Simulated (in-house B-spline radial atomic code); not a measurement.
# Binding energies in Am⁸⁰⁺

NIST's tabulated ground configuration is [Ne] 3s2 3p3; each binding energy is the energy of the ion with one electron taken from that subshell, relaxed, less that of the parent. All numbers are computed (Dirac-Hartree-Fock, average of configuration; Fermi nucleus of rms radius 5.9048 fm) with a B-spline radial code for spherical atoms, not measured. Energies include first-order Breit, QED and recoil terms.

```json
{"subshell": "1s", "X-ray name": "K", "binding energy (eV)": "132766", "-ε (eV)": "133620.9", "relaxation (eV)": "37.3"}
{"subshell": "2s", "X-ray name": "L1", "binding energy (eV)": "31241.5", "-ε (eV)": "31364.3", "relaxation (eV)": "7.0"}
{"subshell": "3s", "X-ray name": "M1", "binding energy (eV)": "12505.3", "-ε (eV)": "12536.0", "relaxation (eV)": "0.8"}
{"subshell": "3p", "X-ray name": "M2,3", "binding energy (eV)": "11414.9", "-ε (eV)": "11435.6", "relaxation (eV)": "0.8"}
```

Relaxation = -ε minus the binding energy without Breit, QED and recoil terms.

Question: What does it cost to remove both a 3s and a 3p electron?

Answer: 24085 eV, which is 164.8 eV more than the two single binding energies together.

Question: What does it cost to remove two 1s electrons?

Answer: 267830 eV, which is 2298 eV more than the two single binding energies together.

Run times: 12 timed runs behind this took 0.16 to 0.42 s of wall time each (median 0.17 s), on one thread (processor not recorded).
